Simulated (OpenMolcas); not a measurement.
## Ta3+ in a ligand field

Ta3+ with 6 ligands (cyanide (C-bound)) in octahedral coordination (Oh) at 2.1 Å. A charge of +0.5 e stands 2.4 Å behind each ligand. Ligand basis ANO-RCC-VDZP.
```
Ta    0.0000    0.0000    0.0000
C     2.1000    0.0000    0.0000
N     3.2600    0.0000    0.0000
C     0.0000    2.1000    0.0000
N     0.0000    3.2600    0.0000
C    -2.1000    0.0000    0.0000
N    -3.2600    0.0000    0.0000
C     0.0000   -2.1000    0.0000
N     0.0000   -3.2600    0.0000
C     0.0000    0.0000    2.1000
N     0.0000    0.0000    3.2600
C     0.0000    0.0000   -2.1000
N     0.0000    0.0000   -3.2600
```

```json
{
 "Program": "OpenMolcas 26.06",
 "Method": "SS-CASPT2, IPEA 0.25 Eh, imaginary shift 0.1 Eh (the lowest 20 gerade and 18 ungerade orbitals frozen, chosen by energy and not by shell, so the metal 5p can be frozen and 4f correlated)",
 "Basis": "ANO-RCC-VDZP [7s6p4d2f1g]",
 "Scalar Hamiltonian": "DKH2, point nucleus",
 "Active space": "2 electrons in 5 orbitals (5d)",
 "State averaging": "2S+1 = 3 even, 10 roots; 2S+1 = 1 even, 15 roots",
 "Spin-orbit coupling": "state interaction with AMFI integrals over the reference wave functions"
}
```

The lowest spin-free states (labels of O, the rotations of Oh), above the lowest:

| State | Degeneracy | E (cm-1) |
| --- | --- | --- |
| 3T1 | 3 | 0 |
| 2S+1 = 1 | 3 | 3630 |
| 1E | 2 | 4540 |
| 2S+1 = 1 | 1 | 10270 |
| 3T2 | 3 | 60090 |
| 2S+1 = 1 | 3 | 63990 |
| 3T1 | 3 | 64600 |
| 2S+1 = 1 | 3 | 66240 |
| 3A2 | 1 | 121130 |
| 1E | 2 | 126390 |
| 2S+1 = 1 | 1 | 132420 |

The lowest levels with spin-orbit coupling:

```
E (cm-1)  Degeneracy      2S+1
       0           2         3
       5           3         3
    1730           3         3
    2120           1         3
    4800           3         1
    5710           2         1
   11610           1         1
   60480           1         3
   60750           3         3
   61360           2         3
   61360           3         3
   64570           3  1 (74 %)
   64880           1         3
   65230           3         3
   66300           2         3
   66700           3  3 (75 %)
   67570           3         1
  122360           3         3
  127600           2         1
  133630           1         1
```

Powder χT (cm3 K/mol): 0.0796 at 2 K, 0.161 at 10 K, 0.186 at 50 K, 0.207 at 100 K, 0.25 at 200 K, 0.292 at 300 K. The effective moment at 300 K is 2.828 √(χT) = 1.53 μB.

The lowest level has 2S+1 = 3, for which the spin-only value is χT = S(S+1) / 2 = 1.000 cm3 K/mol (g = 2). The computed 0.292 at 300 K differs by -0.708, through orbital momentum, spin-orbit coupling and any other state in reach. With a threefold ground state the orbital momentum is unquenched, so the spin-only value is not expected to hold.

Roots that are degenerate in the reference are averaged as groups; the widest CASPT2 spread within a group is 200 cm-1 (the 3-fold group of multiplicity 3 near 0 cm-1 above the lowest state of its run). Shifts and gaps below about the spread of the groups concerned are not significant. Over all roots computed the reference weight is 0.55 to 0.56; a low but even weight reflects the number of correlated electrons. An orbital triplet at a regular site is open to Jahn-Teller coupling, which can distort the site and quench the lowest spin-orbit gaps and is left out. The least metal-like active orbital is 65 % on the metal (Löwdin) and no ligand orbital is active, so the numbers are rough. Ligand-to-metal charge-transfer states are missing. With cyanide B can be far above the real value. With no ligand orbital active B as a rule stays too high, so bands that hang on it stand too high and its fall with covalency is understated. With one d shell and no ligand orbital active, 10Dq can be off by a tenth or more. No π* orbital is active, which lowers the field, and the bond length is a model value, so 10Dq can be off either way by tens of per cent, and charge-transfer states below the high d-d states are missing. No measured value stands beside these numbers; the geometry was imposed, not optimised, and the real ion may take another.

The CASPT2 steps took 6.4 min on 1 thread of Arm Neoverse V1, with other jobs on the host; the integral step is not counted.

A state without a sure symmetry label is named by its multiplicity alone.
